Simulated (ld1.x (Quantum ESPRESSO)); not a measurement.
As (Z = 33): PAW pseudisation with PW91, scalar-relativistic reference atom.

- Element: As
- Generator: ld1.x (Quantum ESPRESSO) 7.5
- Type: PAW
- Functional: PW91
- Relativity: scalar-relativistic
- Frozen core: [Ar] 3d10
- Valence charge: 5
- Reference configuration: 4s2 4p3
- Partial waves: 4s (bound): rcut 1.15, rcutus 1.60 bohr; 4s channel at -0.7 Ry: rcut 1.15, rcutus 1.60 bohr; 4p (bound): rcut 1.30, rcutus 1.60 bohr; 4p channel at 1.6 Ry: rcut 1.30, rcutus 1.60 bohr
- Local potential: all-electron potential smoothed inside 1.60 bohr (lloc = -1)
- Core correction: Bessel-smoothed model core, default radius (core density twice the valence density)
- Augmentation charge: BESSEL, radius 1.05 bohr

All-electron outer shells of the reference configuration (PW91, scalar-relativistic, ld1.x):

```tsv
shell	level (eV)	outermost node (bohr)	outermost maximum (bohr)
3p	-133.73	0.22	0.52
3d	-40.73	–	0.47
4s	-14.57	0.73	1.61
4p	-5.24	0.78	1.97
```

Q: Does the generator finish with these settings?

A: No. ld1.x (Quantum ESPRESSO) 7.5 stopped with "new_paw_hamiltonian: negative rho": the spherical valence density built from the smooth waves and the augmentation charge turned negative at some radius.

Run time: the calculation behind this lasted 0.7 s of wall time on one thread (processor not recorded).
